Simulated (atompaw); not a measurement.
# Scattering properties, PAW (atompaw) potential for C

- Element: carbon
- Generator: atompaw 4.2.0.5
- Type: PAW
- Functional: LDA (PW92)
- Relativity: scalar-relativistic
- Frozen core: [He]
- Valence charge: 4
- Reference configuration: 2s2 2p2
- Partial waves: 2s (bound): rc 1.25 bohr; 2s channel at 1.95 Ry: rc 2.50 bohr; 2p (bound): rc 2.25 bohr; 2p channel at 0.55 Ry: rc 2.25 bohr; 3d channel at 0.4 Ry: rc 2.50 bohr
- Local potential: bessel scheme, radius 2.30 bohr
- Core correction: smooth core density matched at 1.70 bohr
- Augmentation charge: besselshape compensation charge, radius 2.10 bohr; PAW radius 2.50 bohr; waves and projectors: custom polynom vanderbiltortho

The phase is arctan(r·u′/u) with u = r·R(r), unwrapped; energies in Ry, scanned from -3 to 5 Ry. A pole is an energy at which the radial function vanishes at the test radius. The pseudo phase is shifted by a multiple of π to meet the all-electron one at the reference energy, and phase errors are pseudo minus all-electron; the curves can meet again beyond the range given. Levels narrower than the energy grid can be missing from the lists of poles.

```csv
channel,radius (bohr),reference energy (Ry),"poles, all-electron","poles, pseudo",unbroken range about the reference energy with phases within 0.05 rad,phase error 1 Ry above the reference energy (rad)
s,2.51,-1.00,-0.60,-0.60,the whole range,-0.001
p,2.51,-0.40,"0.05, 4.95",0.05,below 1.8,+0.000
d,2.51,0.40,3.33,3.50,below 4.4,+0.017
```

Phases in the s channel:

```tsv
E (Ry)	all-electron	pseudo
-3.00	1.300	1.300
-2.76	1.281	1.281
-2.52	1.257	1.257
-2.28	1.224	1.224
-2.04	1.176	1.176
-1.80	1.097	1.097
-1.56	0.936	0.935
-1.32	0.453	0.452
-1.08	-0.820	-0.820
-0.84	-1.386	-1.386
-0.60	-1.571	-1.571
-0.36	-1.665	-1.666
-0.12	-1.730	-1.731
0.12	-1.785	-1.786
0.36	-1.838	-1.839
0.60	-1.897	-1.897
0.84	-1.968	-1.968
1.08	-2.062	-2.063
1.32	-2.199	-2.200
1.56	-2.417	-2.418
1.80	-2.777	-2.778
2.04	-3.290	-3.290
2.28	-3.766	-3.767
2.52	-4.074	-4.076
2.76	-4.259	-4.261
3.00	-4.376	-4.378
3.24	-4.456	-4.459
3.48	-4.514	-4.517
3.72	-4.558	-4.561
3.96	-4.593	-4.597
4.20	-4.622	-4.626
4.44	-4.646	-4.652
4.68	-4.667	-4.674
4.92	-4.686	-4.694
```

Timing: the atompaw run behind this took 0.99 s of wall time on one thread (processor not recorded).
